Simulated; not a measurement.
Values are calculated unless marked as measured or tabulated.
Initial-state core-level shifts of neutral americium when its valence configuration changes from [Rn] 5f7 7s2. Code: a radial shooting solver on a logarithmic mesh with Libxc functionals. Model: scalar-relativistic Kohn-Sham, PBE, spin-polarised, spherical densities, finite nucleus; open shells are filled with parallel spins first (spin-orbit coupling, left out, can overturn this in heavy ions); Fermi nuclear charge, rms radius 5.9048 fm. Shifts are changes of the shell-averaged eigenvalues in eV (positive: less bound); the change of the density at the nucleus, which sets a Mossbauer isomer shift, is in e/bohr^3, on a base of 8.753e+06.

valence                  2s      2p      4p      4f  density at nucleus
5f6 6d1 7s2          -4.835  -4.820  -5.079  -5.110              +149.0
5f7 7s1.5 7p0.5      -0.767  -0.766  -0.766  -0.766               -63.0
5f7 6d0.5 7s1.5      +0.331  +0.331  +0.317  +0.316               -77.5
5f6 6d0.5 7s1.5 7p1  -6.824  -6.808  -7.054  -7.084               +94.8
5f7 7p2              -2.820  -2.819  -2.809  -2.807              -322.9
5f7 6d1 7s1          +0.652  +0.653  +0.625  +0.623              -146.9
5f6.5 7s2 7p0.5      -3.648  -3.641  -3.749  -3.762              +100.7
5f6 7s1.5 7p1.5      -8.125  -8.109  -8.336  -8.365              +115.1

Run times: 9 timed runs behind this took 0.34 to 0.36 s of wall time each (median 0.35 s), on one thread (processor not recorded).
